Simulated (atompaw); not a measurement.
## radon PAW (atompaw): all-electron and pseudo phase curves

atompaw 4.2.0.5 input, output lines left out:

```
Rn 86
LDA-PW scalarrelativistic loggrid 2001 logderivrange -5 5 251
6 6 5 4 0 0
6 1 4
0 0 0
c
c
c
c
c
v
c
c
c
c
v
c
c
c
c
1
1.95 1.75 1.65 1.25
y
1.55
n
y
-1.5
n
custom rrkj gramschmidtortho besselshape
2 -0.5 ultrasoft
1.85
1.85
1.95
1.95
```

The phase is arctan(r·u′/u) with u = r·R(r), unwrapped; energies in Ry, scanned from -5 to 5 Ry. A pole is an energy at which the radial function vanishes at the test radius. The pseudo phase is shifted by a multiple of π to meet the all-electron one at the reference energy, and phase errors are pseudo minus all-electron; the curves can meet again beyond the range given. Levels narrower than the energy grid can be missing from the lists of poles.

Problem. For each channel, where are the poles, and over which energies does the pseudopotential scatter like the atom?

Solution.

| channel | radius (bohr) | reference energy (Ry) | poles, all-electron | poles, pseudo | unbroken range about the reference energy with phases within 0.05 rad | phase error 1 Ry above the reference energy (rad) |
| --- | --- | --- | --- | --- | --- | --- |
| s | 1.96 | -3.00 | 0.21 | 0.21 | the whole range | -0.000 |
| p | 1.96 | -1.85 | 3.30 | 3.40 | the whole range | +0.000 |

Note: ghost state, extra bound levels that the all-electron valence spectrum of the same l lacks: p at -86.9 eV. A true bound ghost makes a file unfit for plane-wave use.

Phases in the p channel:

```
E (Ry)  all-electron  pseudo
 -5.00         1.221   1.225
 -4.52         1.179   1.181
 -4.04         1.122   1.123
 -3.56         1.041   1.041
 -3.08         0.915   0.916
 -2.60         0.707   0.707
 -2.12         0.339   0.339
 -1.64        -0.214  -0.214
 -1.16        -0.720  -0.720
 -0.68        -1.028  -1.028
 -0.20        -1.205  -1.205
  0.28        -1.314  -1.314
  0.76        -1.388  -1.387
  1.24        -1.441  -1.440
  1.72        -1.482  -1.480
  2.20        -1.514  -1.512
  2.68        -1.541  -1.538
  3.16        -1.565  -1.561
  3.64        -1.585  -1.580
  4.12        -1.605  -1.598
  4.60        -1.623  -1.615
```

Cost: the atompaw run behind this took 14 s of wall time on one thread (processor not recorded).
